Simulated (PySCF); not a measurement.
The aim was a calculation of CH2NO (SMILES [NH]C=O), doublet, at a GFN2-xTB geometry with M062X/6-31G** in PySCF.

PySCF was given this input:
```python
from pyscf import gto, scf, dft

mol = gto.Mole()
mol.atom = '''
    N     0.85986699   -0.69343707   -0.05411226
    C    -0.35523167   -0.27922787    0.06401295
    O    -0.54050716    0.94259611   -0.00329871
    H     1.58424477    0.00217596   -0.19394028
    H    -1.14786635   -1.01351809    0.21503810
'''
mol.basis = '6-31g**'
mol.spin = 1
mol.verbose = 4
mol.charge = 1
mol.build()

mf = dft.UKS(mol)
mf.xc = 'm062x'
mf.kernel()
```

It wrote (shortened):

```
Traceback (most recent call last):
  File "input.py", line 15, in <module>
  File "site-packages/pyscf/gto/mole.py", line 2604, in build
  File "site-packages/pyscf/gto/mole.py", line 2392, in nelec
RuntimeError: Electron number 22 and spin 1 are not consistent
Note mol.spin = 2S = Nalpha - Nbeta, not 2S+1
```

Q: Why isn't this the intended calculation, and what should change?

A: The charge was typed as 1. The program stops before any SCF cycle: `RuntimeError: Electron number 22 and spin 1 are not consistent`. Mend: charge=0.
```diff
 mol.spin = 1
-mol.charge = 1
 mol.build()
```
The mended run converges to -169.11273 Eh.
